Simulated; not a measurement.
C2H9NSSi can be A, `C[Si](C)(N)S`, or B, `CC(N)([SiH3])S`.

Program: an electronic-structure code. Geometries: PBE0-D4/def2-TZVP. ΔE: electronic, gas phase. CCSD(T)/CBS adds triple-zeta CCSD(T) − MP2 to the extrapolated MP2 energy (def2 sets, frozen cores). DFT in def2-TZVPP. B3LYP here is the variant with VWN-RPA as its local correlation; programs differ in this. One conformer a species, not always the lowest.

A:

Z-matrix (Å, degrees):
```
C
Si 1 1.862
H 1 1.093 2 110.8
H 1 1.093 2 110.6 3 -120.4
H 1 1.093 2 110.9 3 119.4
C 2 1.862 1 112.2 3 177.9
N 2 1.717 1 108.7 3 57.5
S 2 2.166 1 109.2 3 -60.8
H 6 1.093 2 110.9 1 -177.8
H 6 1.093 2 110.6 1 -57.4
H 6 1.093 2 110.9 1 62.8
H 7 1.008 2 119.4 1 -48.1
H 7 1.008 2 119.5 1 170.6
H 8 1.344 2 95.6 1 -61.5
```

B:

```xyz
14

C    -0.290   -1.203   -0.978
C    -0.216   -0.150    0.117
N    -1.431    0.615    0.126
Si    1.264    1.005   -0.154
S     0.129   -1.105    1.681
H     0.628   -1.791   -1.036
H    -1.121   -1.892   -0.790
H    -0.466   -0.718   -1.941
H    -2.238    0.016    0.268
H    -1.436    1.314    0.858
H     2.522    0.219   -0.181
H     1.301    1.979    0.972
H     1.116    1.751   -1.433
H     0.239   -0.039    2.491
```

**Question.** Which is lower in electronic energy at CCSD(T)/CBS, and by how much? (Best estimate.)

**Answer.** The program gave: A, by 69.3 kcal/mol.

**Question.** Give E(B) − E(A) in kcal/mol with HF/def2-TZVPP, B3LYP-D4, CCSD/def2-TZVPP, B3LYP, PBE0-D4, CCSD(T)/def2-TZVPP, r2SCAN-D4. (Best estimate.)

**Answer.** Computed: HF/def2-TZVPP 72.0, B3LYP-D4 68.5, CCSD/def2-TZVPP 69.1, B3LYP 69.5, PBE0-D4 68.7, CCSD(T)/def2-TZVPP 68.0, r2SCAN-D4 70.4. None reverses the order clearly.

Largest T1 diagnostic: 0.011.

In def2-TZVPP, CCSD(T) changes the Hartree–Fock value by −4.0 kcal/mol (the triples alone add −1.1 kcal/mol) and MP2 changes it by −2.3 kcal/mol. The D4 term adds −1.0 kcal/mol with B3LYP and −0.4 kcal/mol with PBE0; it sums over pairs of atoms, weighted by their polarisabilities, and B3LYP, whose exchange is more repulsive, gets the larger term.

Wall-clock times of runs on species here (14 atoms): PBE0-D4/def2-TZVPP single point (2 runs), 4.1 to 4.9 s each; r2SCAN-D4/def2-TZVPP single point (2 runs), 6.5 to 7 s each; B3LYP-D4/def2-TZVPP single point (2 runs), 7 to 7.5 s each; PBE0-D4/def2-TZVP relaxation (2 runs), 35 s to 2.1 min each; CCSD(T)/def2-TZVPP single point (2 runs), 13 to 15 min each. They ran on 4 threads of Arm Neoverse V1 or Arm Neoverse V2. The hosts were shared, so the times are rough. The program was a development build.
